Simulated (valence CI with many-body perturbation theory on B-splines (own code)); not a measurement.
# Pa X: key properties

Computed by relativistic CI+MBPT: four valence electrons over a frozen Dirac-Fock core [Xe] 4f14 5d10, radial functions for each j: 7 s, 7 p, 7 d, 7 f, 4 g, 2 h, with the one-electron correlation potential Σ1 (screened to all orders), the two-electron term Σ2, the three-electron term Σ3, Breit, model QED; selected single and double excitations, second order for the rest, scaled by the run's own slope (own B-spline code, finite nucleus).

No measured levels were compared; by estimate levels hold to about 250 cm⁻¹ or 0.2 % of their energy and the worst to 1 %, as in measured heavy ions of charge 2 to 7; those with d or f electrons hold less well.

Levels are named by their leading jj configuration (3d3/2^4 stands for four electrons in 3d with j = 3/2), which in mixed levels can hold well under half, so a name can repeat and another be missing.

Rates and lifetimes use the calculated energies. Strong lines usually hold to 10 to 20 %, long lifetimes can be off by a factor of two.

Task: What is the ground level?

Result: (6s^2 6p1/2^2) J=0, composition 73 % 6s²6p² ³P + 26 % 6s²6p² ¹S.

Task: Where does the other parity begin?

Result: At (6s 6p1/2^2 6p3/2) J=2, 243000 cm⁻¹.

Task: Name the longest-lived excited levels whose lifetime is computed, and their main decay.

Result: (5f7/2 6s^2 6p1/2) J=3 at 171910 cm⁻¹ lives 2.27 ms, mostly by E2 to (6s^2 6p1/2 6p3/2) J=1; (6s^2 6p1/2 6p3/2) J=2 at 92991 cm⁻¹ lives 1.65 ms, mostly by E2 to (6s^2 6p1/2^2) J=0; (5f7/2^2 6s^2) J=6 at 345840 cm⁻¹ lives 292 μs, mostly by E2 to (5f7/2 6s^2 6p1/2) J=4. The lifetime of (5f5/2 6s^2 6p1/2) J=3 is too uncertain to give, and may be longer. The lifetime of (5f7/2 6s^2 6p1/2) J=4 is too uncertain to give, and may be longer.

Task: Among levels below 358840 cm⁻¹, which E1 lines absorb most strongly from the ground level?

Result: to (6s^2 6p1/2 6d3/2) J=1 at 29.60 nm, f = 2.79; to (6s 6p1/2^2 6p3/2) J=1 at 37.49 nm, f = 0.688.

Task: What is the ionisation energy?

Result: 138.37 eV; NIST lists 137 ± 2.2 eV (theoretical).

Task: How well does LS coupling describe the low levels?

Result: Among the lowest 20 levels the leading LS term, summed over configurations, holds 62 % on average. For single configurations the figures are 60 % in LS and 89 % in jj coupling. Terms mix most in the J = 3 level at 253710 cm⁻¹, where the leading one holds 37 %.

The run behind this needed 2 min (wall time) on one thread of Arm Neoverse V2. The host was shared, so the time is rough.
